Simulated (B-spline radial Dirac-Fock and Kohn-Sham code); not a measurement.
# Form factor and incoherent scattering function of Cm⁸⁴⁺

System: curium as Cm⁸⁴⁺, configuration [Ne] 3s2.

Input of the calculation (task.json; shells as n, l, electrons):

```json
{"items": [{
  "Z": 96,
  "q": 84,
  "cfg": [[1, 0, 2], [2, 0, 2], [2, 1, 6], [3, 0, 2]],
  "A": 247,
  "rrms": 5.8153,
  "do": ["scatter"],
  "s": [0.0, 0.09, 0.11, 0.13, 0.15, 0.18, 0.21, 0.26, 0.3, 0.36, 0.43, 0.52, 0.62, 0.74, 0.88, 1.05, 1.25, 1.49, 1.78, 2.13, 2.54, 3.03, 3.61],
  "pz": [0, 0.1, 0.2, 0.3, 0.4, 0.5, 0.6, 0.8, 1.0, 1.2, 1.4, 1.6, 1.8, 2.0, 2.5, 3.0, 4.0, 5.0, 7.0, 10.0, 15.0, 20.0, 30.0, 40.0, 60.0, 100.0],
  "hv_scatter": [2000, 5000, 8047.8, 30000, 50000, 100000, 200000, 1000000]
}]}
```

Run with: `python xray_run.py task.json out`

These are calculated numbers from an atomic code on a B-spline grid; the model is relativistic Hartree-Fock (Dirac-Fock) wave functions, averaged over the configuration. f₀ is the Fourier transform of the spherical electron density, S the Waller-Hartree incoherent function, and s = sin θ/λ. The electron scattering factor follows from the Mott-Bethe formula f_e = 0.023934 Å⁻¹·(Z − f₀)/s².

```
s (Å⁻¹)      f₀      S  f_e (Å)
      0  12.000  0.000        –
   0.09  11.996  0.006  248.216
   0.11  11.994  0.009  166.164
   0.13  11.992  0.013  118.973
   0.15  11.990  0.017   89.365
   0.18  11.985  0.025   62.062
   0.21  11.980  0.033   45.600
   0.26  11.969  0.051   29.752
    0.3  11.958  0.068   22.349
   0.36  11.940  0.097   15.524
   0.43  11.915  0.138   10.884
   0.52  11.876  0.200    7.446
   0.62  11.825  0.281    5.241
   0.74  11.752  0.394    3.682
   0.88  11.653  0.545    2.607
   1.05  11.513  0.752    1.834
   1.25  11.322  1.022    1.297
   1.49  11.063  1.370    0.916
   1.78  10.711  1.805    0.644
   2.13  10.249  2.325    0.452
   2.54   9.677  2.896    0.320
   3.03   8.987  3.510    0.227
   3.61   8.202  4.157    0.161
```

f₀ starts at the number of electrons, 12. The sum of ⟨r²⟩ over the electrons is 0.06281 bohr². For an ion f_e diverges as s goes to zero, because of the net charge.
